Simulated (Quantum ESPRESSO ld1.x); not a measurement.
The numbers below are computed, except where a source is named.
All-electron atom: Bk2+ in [Rn] 5f8 7p1 (not the ground configuration). Level of theory: Dirac Kohn-Sham, PBEsol, spin-unpolarised, spherical densities, point nucleus; open shells fill j = l - 1/2 first (ld1.x of Quantum ESPRESSO 7.5). Some entries of the table are withheld. Estimate them.

orbital  occ.  eigenvalue (eV)  <r^2> (bohr^2)  <r> (bohr)
1s1/2       2          -131989             (1)     0.01257
2s1/2       2         -25173.3        0.003272     0.05194
2p1/2       2         -24305.1        0.002229         (2)
2p3/2       4         -19305.2        0.003389         (3)
3s1/2       2         -6475.21             (4)      0.1356
3p1/2       2         -6082.50         0.01898      0.1271
3p3/2       4         -4914.33         0.02504      0.1467
3d3/2       4         -4309.50         0.01865      0.1261
3d5/2       6         -4080.26         0.02025      0.1318
4s1/2       2         -1714.41         0.09736      0.2934
4p1/2       2         -1535.18         0.09652      0.2909
4p3/2       4         -1222.42          0.1229      0.3289
4d3/2       4         -942.484          0.1205         (5)
4d5/2       6         -886.159          0.1287         (6)
4f5/2       6         -517.327          0.1186      0.3190
4f7/2       8         -502.002          0.1224      0.3243
5s1/2       2         -404.980          0.4043      0.6012
5p1/2       2         -332.708          0.4341      0.6216
5p3/2       4         -253.828          0.5532      0.7019
5d3/2       4         -148.901          0.6791      0.7732
5d5/2       6         -137.160          0.7287      0.8010
6s1/2       2         -74.3482           1.937       1.317
6p1/2       2         -52.8444             (7)       1.461
6p3/2       4         -39.9130             (8)       1.702
5f5/2       6         -24.6293           1.626       1.157
5f7/2       2         -23.0694           1.729       1.191
7p1/2       1         -12.9899           16.01       3.792
7p3/2       0         -11.2634           20.31       4.276

Answer. 
(1) 1s1/2 <r^2> (bohr^2): 0.0002240
(2) 2p1/2 <r> (bohr): 0.04176
(3) 2p3/2 <r> (bohr): 0.05271
(4) 3s1/2 <r^2> (bohr^2): 0.02123
(5) 4d3/2 <r> (bohr): 0.3235
(6) 4d5/2 <r> (bohr): 0.3345
(7) 6p1/2 <r^2> (bohr^2): 2.398
(8) 6p3/2 <r^2> (bohr^2): 3.255

The calculation behind this needed 0.95 s on one thread (processor not recorded).
